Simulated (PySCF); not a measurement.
Intended: Cl$_{3}$In, singlet, at a GFN2-xTB geometry (such geometries of metal compounds can be far from the true shape) (core potentials on In), HF/def2-SV(P) in PySCF.

Input for PySCF:
```python
from pyscf import gto, scf

mol = gto.Mole()
mol.atom = '''
In
Cl 1 2.296288
Cl 1 2.296288 2 120.000000
Cl 1 2.296288 2 120.000000 3 180.000000
'''
mol.basis = 'def2-sv(p)'
mol.ecp = {'In': 'def2-sv(p)'}
mol.verbose = 4
mol.build()

mf = scf.RHF(mol)
mf.kernel
print('E =', mf.e_tot)
```

The log (banner, timings and long lists left out):

```
PySCF version 2.14.0

[INPUT] verbose = 4
[INPUT] num. atoms = 4
[INPUT] num. electrons = 72
[INPUT] charge = 0
[INPUT] spin (= nelec alpha-beta = 2S) = 0
[INPUT] symmetry False subgroup None
[INPUT] Mole.unit = angstrom
[INPUT] Symbol           X                Y                Z      unit          X                Y                Z       unit  Magmom
[INPUT]  1 In     0.000000000000   0.000000000000   0.000000000000 AA    0.000000000000   0.000000000000   0.000000000000 Bohr   0.0
[INPUT]  2 Cl     2.296288000000   0.000000000000   0.000000000000 AA    4.339355423125   0.000000000000   0.000000000000 Bohr   0.0
[INPUT]  3 Cl    -1.148144000000   0.000000000000   1.988643742405 AA   -2.169677711563   0.000000000000   3.757992032476 Bohr   0.0
[INPUT]  4 Cl    -1.148144000000   0.000000000000  -1.988643742405 AA   -2.169677711563   0.000000000000  -3.757992032476 Bohr   0.0

nuclear repulsion = 362.165006123317
number of shells = 34
number of NR pGTOs = 169
number of NR cGTOs = 80
basis = def2-sv(p)
ecp = {'In': 'def2-sv(p)'}
E = 0
```

Find the mistake and give the fix.

mf.kernel was named but not called. No SCF is run; the script ends without an error and prints an energy of 0. Mend: mf.kernel().
```diff
 mf = scf.RHF(mol)
-mf.kernel
-print('E =', mf.e_tot)
+mf.kernel()
+mf.analyze()
```
The mended run converges to -1567.43696 Eh.
